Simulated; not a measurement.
Reactions of `[SiH3]C[SiH2]Br`.

Calculated with an electronic-structure code (gas phase, PBE0-D4/def2-TZVP geometries, no zero-point term in ΔE). CCSD(T)/CBS adds triple-zeta CCSD(T) − MP2 to the extrapolated MP2 energy (def2 sets, frozen cores). Functionals use def2-TZVPP. Elements past krypton have def2 core potentials. For Br, I, Mg, Sn, Te outer-core shells are correlated without core-valence functions, which leaves a few kJ/mol of doubt a bond. Scalar relativity is left out up to krypton. One conformer a species, not always the lowest.

```
                                                                                           reaction  ωB97M-V (kJ/mol)  ωB97X-V (kJ/mol)  PBE-D4 (kJ/mol)  HF/CBS(def2) (kJ/mol)  CCSD(T)/CBS(def2) (kJ/mol)
                            `[SiH3]C[SiH2]Br` + `C[O][Mg][OH]` → `CO[SiH2]C[SiH3]` + `[OH][Mg][Br]`               -93               -94              -82                   -114                         -87
`[SiH3]C[SiH2]Br` + `[CH3][Sn]([CH3])([CH3])[I]` → `[SiH3]C[SiH2]I` + `[CH3][Sn]([CH3])([CH3])[Br]`                14                13               12                     15                          15
                                 `[SiH3]C[SiH2]Br` + `[OH][SnH3]` → `[SiH3]C[O][SnH3]` + `[SiH3]Br`               124               118              119                    111                         125
                                     `[SiH3]C[SiH2]Br` + `ClC[TeH]` → `[SiH3][Te]CCl` + `C[SiH2]Br`               -53               -54              -61                    -55                         -57
                                    `[SiH3]C[SiH2]Br` + `BB(C)CCl` → `BB(C)C[SiH3]` + `ClC[SiH2]Br`                13                13               11                     16                          11
                                    `[SiH3]C[SiH2]Br` + `CB(F)BCl` → `CB([SiH3])BCl` + `FC[SiH2]Br`               269               261              245                    275                         270
                                      `[SiH3]C[SiH2]Br` + `NC(=O)S` → `O=C(S)N[SiH3]` + `C[SiH2]Br`               -49               -50              -42                    -60                         -52
```

Largest T1 diagnostic: 0.015, for `NC(=O)S`.

Wall times of runs on species here (4 to 15 atoms): PBE-D4/def2-TZVPP single point (21 runs), 0.8 to 6 s each on 2 to 4 threads, plus one NVIDIA H100 GPU for 3 of the runs; B97M-V/def2-TZVPP single point (13 runs), 2.5 to 16 s each on 2 to 4 threads, plus one NVIDIA H100 GPU for 2 of the runs; PBE0-D4/def2-TZVP relaxation (21 runs), 5.5 s to 5.4 min each on 2 to 4 threads, plus one NVIDIA H100 GPU for 3 of the runs; CCSD(T)/def2-TZVPP single point (21 runs), 2.1 s to 5.3 min each on 2 to 4 threads, plus one NVIDIA H100 GPU for 4 of the runs. They ran on various AMD EPYC, Arm Neoverse and Intel Xeon processors (where recorded). Some hosts and some GPUs were shared, and the program was a development build.
